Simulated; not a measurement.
Results of a calculation; reference values are marked as such.
Species: Ba+. Configuration: [Kr] 4d10 5p6 6s1 7s2 (not the ground configuration). Code: a radial shooting solver on a logarithmic mesh with Libxc functionals. Model: scalar-relativistic Kohn-Sham, exchange-only r2SCAN, spin-polarised, spherical densities, finite nucleus; open shells are filled with parallel spins first (spin-orbit coupling, left out, can overturn this in heavy ions); meta-GGA in the generalised Kohn-Sham scheme; Fermi nuclear charge, rms radius 4.8378 fm.

Normalised radial functions P(r) = r R(r), r in bohr:

r,4d down,7s up,7s down
0.004479,0.0003,0.0214,0.0238
0.007297,0.0011,0.0276,0.0308
0.01179,0.0040,0.0307,0.0342
0.01921,0.0146,0.0243,0.0270
0.03105,0.0485,0.0012,0.0013
0.05058,0.1457,-0.0351,-0.0391
0.08174,0.3540,-0.0472,-0.0526
0.1321,0.6282,0.0100,0.0112
0.2152,0.6096,0.0725,0.0808
0.3477,-0.1499,-0.0186,-0.0207
0.5665,-1.1254,-0.1012,-0.1127
0.9155,-1.0533,0.0885,0.0987
1.491,-0.3496,0.1147,0.1279
2.41,-0.0389,-0.2041,-0.2198
3.895,-0.0008,-0.0875,-0.1209
6.345,0.0000,0.4422,0.4069
10.25,0.0000,0.2576,0.2779
16.71,0.0000,0.0168,0.0206

4d down: eigenvalue -115.13 eV, 1 radial node at r = 0.325 bohr, <r> = 0.796 bohr, 90 % of the charge inside 1.20 bohr. 7s up: eigenvalue -4.796 eV, 6 radial nodes at r = 0.0316, 0.125, 0.328, 0.765, 1.80, 4.21 bohr, <r> = 7.38 bohr, 90 % of the charge inside 10.1 bohr. 7s down: eigenvalue -4.615 eV, 6 radial nodes at r = 0.0316, 0.125, 0.328, 0.765, 1.80, 4.35 bohr, <r> = 7.50 bohr, 90 % of the charge inside 10.4 bohr.

Time and hardware: the run behind this took 0.32 s of wall time on one thread (processor not recorded).
